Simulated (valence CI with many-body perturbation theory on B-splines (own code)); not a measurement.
**Level structure of Og CIV**

Computed by valence CI with perturbative core correlation (CI+MBPT): five valence electrons over a frozen Dirac-Fock core [Ne], a basis of 9 s, 9 p, 8 d, 6 f, 3 g, 1 h functions for each j, with the one-electron correlation potential Σ1 (screened to all orders), the two-electron term Σ2, the three-electron term Σ3, Breit, model QED; selected single and double excitations, second order for the rest (own B-spline code, finite nucleus).

No measured spectrum was set against this ion. As an estimate, large intervals hold to a few tenths of a per cent, small ones and those within an open d or f shell to about a per cent. Among the levels kept, up to 630 cm⁻¹ of a level comes from second order outside the variational space, and about a tenth of that is noise between levels of different J, which matters for small intervals. The start configuration was taken from a lighter ion of the sequence.

Levels 1 to 45 of 53, with energies above the lowest level, (3s^2 3p1/2^2 3p3/2) J=3/2. "Leading %" is the weight of the configuration and term that name the level; weights of strongly mixed levels are sums over their largest components and can fall short. In the jj column 3d3/2^4 stands for four electrons in 3d with j = 3/2. Lifetimes count E1, E2, E3, M1 and M2 decay at the calculated energies, and are blank where another channel may lead or the interval is too uncertain; long ones can be off by a factor of two.

```tsv
No.	Configuration	Term	J	E (× 10³ cm⁻¹)	Leading %	Second component	Lifetime	Leading jj
1	3s2.3p3	2P°	3/2	0.00	50	28 % 3s2.3p3 2D°		3s^2 3p1/2^2 3p3/2 (100 %)
2	3s2.3p2.3d	2D	3/2	3427.7	44	32 % 3s2.3p2.3d 4F	26.8 ps	3s^2 3p1/2^2 3d3/2 (100 %)
3	3s2.3p2.3d	2D	5/2	9189.9	37	18 % 3s2.3p2.3d 4D	204 fs	3s^2 3p1/2^2 3d5/2 (100 %)
4	3s2.3p3	4S°	3/2	32622	55	44 % 3s2.3p3 2D°	1.96 ps	3s^2 3p1/2 3p3/2^2 (100 %)
5	3s2.3p3	2D°	5/2	32749	100		2.74 ps	3s^2 3p1/2 3p3/2^2 (100 %)
6	3s2.3p3	2P°	1/2	32997	100		2.87 ps	3s^2 3p1/2 3p3/2^2 (100 %)
7	3s.3p4	4P	5/2	35349	64	31 % 3s.3p4 2D	23.2 fs	3s 3p1/2^2 3p3/2^2 (95 %)
8	3s.3p4	2P	3/2	35732	34	21 % 3s.3p4 2D	10.2 fs	3s 3p1/2^2 3p3/2^2 (62 %)
9	3s.3p4	2S	1/2	35805	54	19 % 3s.3p4 4P	12.6 fs	3s 3p1/2^2 3p3/2^2 (82 %)
10	3s2.3p2.3d	4F	5/2	35941	46	42 % 3s2.3p2.3d 2F	3.26 ps	3s^2 3p1/2 3p3/2 3d3/2 (98 %)
11	3s2.3p2.3d	4F	3/2	36017	31	26 % 3s2.3p2.3d 4D	29.7 fs	3s^2 3p1/2 3p3/2 3d3/2 (89 %)
12	3s2.3p2.3d	4D	1/2	36023	77	14 % 3s2.3p2.3d 2P	1.75 ps	3s^2 3p1/2 3p3/2 3d3/2 (97 %)
13	3s2.3p2.3d	2G	7/2	36091	59	25 % 3s2.3p2.3d 2F	13.4 ps	3s^2 3p1/2 3p3/2 3d3/2 (100 %)
14	3s2.3p2.3d	2D	5/2	36640	38	24 % 3s2.3p2.3d 2F	2.76 fs	3s^2 3p1/2 3p3/2 3d3/2 (97 %)
15	3s2.3p2.3d	2P	1/2	36837	36	28 % 3s2.3p2.3d 4P	1.93 fs	3s^2 3p1/2 3p3/2 3d3/2 (85 %)
16	3s2.3p2.3d	2D	3/2	36873	27	19 % 3s2.3p2.3d 4P	1.31 fs	3s^2 3p1/2 3p3/2 3d3/2 (73 %)
17	3s.3p3.3d	4D°	5/2	38709	29	15 % 3s.3p3.3d 6D°	822 fs	3s 3p1/2^2 3p3/2 3d3/2 (98 %)
18	3s.3p3.3d	4D°	3/2	38731	30	17 % 3s.3p3.3d 6D°	106 fs	3s 3p1/2^2 3p3/2 3d3/2 (98 %)
19	3s.3p3.3d	4P°	1/2	38784	47	22 % 3s.3p3.3d 6D°	733 fs	3s 3p1/2^2 3p3/2 3d3/2 (100 %)
20	3s.3p3.3d	2F°	7/2	38873	29	21 % 3s.3p3.3d 4F°	1.72 ps	3s 3p1/2^2 3p3/2 3d3/2 (100 %)
21	3s.3p3.3d	2D°	3/2	39121	32	13 % 3s.3p3.3d 4D°	13.5 fs	3s 3p1/2^2 3p3/2 3d3/2 (85 %)
22	3s.3p3.3d	2F°	5/2	39197	19	18 % 3s2.3p.3d2 4G°	9.69 fs	3s 3p1/2^2 3p3/2 3d3/2 (64 %)
23	3s.3p3.3d	4D°	1/2	39309	39	38 % 3s.3p3.3d 2P°	6.48 fs	3s 3p1/2^2 3p3/2 3d3/2 (86 %)
24	3s2.3p.3d2	4G°	5/2	39610	31	24 % 3s2.3p.3d2 2F°	2.99 fs	3s^2 3p1/2 3d3/2^2 (63 %)
25	3s2.3p.3d2	2P°	1/2	40294	44	30 % 3s2.3p.3d2 4D°	2.11 fs	3s^2 3p1/2 3d3/2^2 (86 %)
26	3s2.3p.3d2	2D°	3/2	40407	36	26 % 3s2.3p.3d2 4F°	1.28 fs	3s^2 3p1/2 3d3/2^2 (84 %)
27	3s2.3p2.3d	4D	7/2	41525	49	36 % 3s2.3p2.3d 4F	3.33 ps	3s^2 3p1/2 3p3/2 3d5/2 (100 %)
28	3s2.3p2.3d	2G	9/2	41674	66	34 % 3s2.3p2.3d 4F	16.4 ps	3s^2 3p1/2 3p3/2 3d5/2 (100 %)
29	3s2.3p2.3d	2P	3/2	41730	49	22 % 3s2.3p2.3d 4P	249 fs	3s^2 3p1/2 3p3/2 3d5/2 (100 %)
30	3s2.3p2.3d	2F	5/2	41781	41	26 % 3s2.3p2.3d 2D	276 fs	3s^2 3p1/2 3p3/2 3d5/2 (100 %)
31	3s2.3p2.3d	4P	5/2	41978	43	36 % 3s2.3p2.3d 2D	109 fs	3s^2 3p1/2 3p3/2 3d5/2 (99 %)
32	3s2.3p2.3d	2F	7/2	42046	70	18 % 3s2.3p2.3d 4F	122 fs	3s^2 3p1/2 3p3/2 3d5/2 (100 %)
33	3s2.3p2.3d	2D	3/2	42189	58	23 % 3s2.3p2.3d 2P	175 fs	3s^2 3p1/2 3p3/2 3d5/2 (98 %)
34	3s2.3p2.3d	2P	1/2	42209	54	39 % 3s2.3p2.3d 2S	148 fs	3s^2 3p1/2 3p3/2 3d5/2 (100 %)
35	3s.3p2.3d2	4F	3/2	42229	42	20 % 3s.3p2.3d2 6G	2.77 ps	3s 3p1/2^2 3d3/2^2 (98 %)
36	3s.3p2.3d2	4F	5/2	42389	21	11 % 3s.3p2.3d2 2F	1.30 ps	3s 3p1/2^2 3d3/2^2 (100 %)
37	3s.3p2.3d2	4P	1/2	42727	41	18 % 3s.3p2.3d2 2P	2.50 ps	3s 3p1/2^2 3d3/2^2 (100 %)
38	3s.3p3.3d	4F°	9/2	44222	52	23 % 3s.3p3.3d 6D°	10.5 ps	3s 3p1/2^2 3p3/2 3d5/2 (100 %)
39	3s.3p3.3d	2D°	5/2	44510	30	21 % 3s.3p3.3d 4D°	29.5 fs	3s 3p1/2^2 3p3/2 3d5/2 (98 %)
40	3s.3p3.3d	4D°	7/2	44616	37	26 % 3s.3p3.3d 2F°	114 fs	3s 3p1/2^2 3p3/2 3d5/2 (98 %)
41	3s.3p3.3d	2D°	3/2	44700	37	16 % 3s.3p3.3d 4D°	37.6 fs	3s 3p1/2^2 3p3/2 3d5/2 (96 %)
42	3s.3p3.3d	2F°	7/2	44809	32	18 % 3s.3p3.3d 4D°	7.53 fs	3s 3p1/2^2 3p3/2 3d5/2 (86 %)
43	3s.3p3.3d	2D°	5/2	45020	17	12 % 3s2.3p.3d2 4F°	19.8 fs	3s 3p1/2^2 3p3/2 3d5/2 (68 %)
44	3s.3p3.3d	2P°	1/2	45022	47	22 % 3s.3p3.3d 4D°	163 fs	3s 3p1/2^2 3p3/2 3d5/2 (97 %)
45	3s.3p3.3d	2P°	3/2	45053	29	12 % 3s.3p3.3d 2D°	10.2 fs	3s 3p1/2^2 3p3/2 3d5/2 (85 %)
```

The ionisation energy to 3s2.3p2 3P_0 of the next ion comes out as 18191 eV. All 53 levels together are meant to be complete up to 46941 × 10³ cm⁻¹.

Time and hardware: the run behind this took 2.7 min (wall time) on one thread of Intel Xeon Platinum 8488C (Sapphire Rapids). The host was shared with other jobs, which can slow a run.
